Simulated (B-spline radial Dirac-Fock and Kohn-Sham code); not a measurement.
Energy-loss ionisation edge M2 of Sr

System: neutral strontium, [Kr] 5s2. These are calculated numbers from a B-spline atomic structure program; the model is the first Born approximation with generalised oscillator strengths from a Dirac-Hartree-Slater potential (longitudinal and transverse terms; continuum final states only, so no white lines or fine structure). The edge is taken at 280.3 eV (tabulated value).

Generalised oscillator strength df/dE of the whole subshell in 10⁻³ per eV, against momentum transfer:

```csv
q (1/a₀),1 eV above,30 eV above,150 eV above,250 eV above
0.0400,1.93,1.78,1.70,1.44
0.0527,1.93,1.78,1.70,1.44
0.0695,1.93,1.78,1.70,1.44
0.0916,1.93,1.78,1.70,1.44
0.121,1.93,1.78,1.70,1.44
0.159,1.92,1.78,1.70,1.44
0.210,1.92,1.78,1.71,1.44
0.277,1.90,1.78,1.72,1.44
0.365,1.88,1.79,1.73,1.45
0.481,1.85,1.79,1.75,1.46
0.634,1.79,1.80,1.78,1.47
0.836,1.70,1.81,1.85,1.50
1.10,1.57,1.82,1.95,1.55
1.45,1.40,1.82,2.11,1.63
1.91,1.24,1.79,2.34,1.78
2.52,1.14,1.70,2.59,2.03
3.33,1.08,1.49,2.67,2.35
4.39,0.892,1.10,2.25,2.40
5.78,0.537,0.612,1.33,1.74
7.62,0.225,0.243,0.512,0.754
10.0,0.0671,0.0691,0.130,0.196
13.2,0.0130,0.0127,0.0220,0.0322
17.5,0.00169,0.00166,0.00264,0.00364
23.0,0.000333,0.000346,0.000493,0.000619
30.3,0.000106,0.000110,0.000156,0.000195
40.0,2.29e-05,2.45e-05,3.50e-05,4.39e-05
```

As q goes to zero the values tend to the optical oscillator strength. At 250 eV above the edge the largest value on this grid is at q = 4.39 per a₀; a free electron at rest would take up the loss of 530 eV at q = 6.24 per a₀, where the Bethe ridge forms once the loss is well above the edge energy.
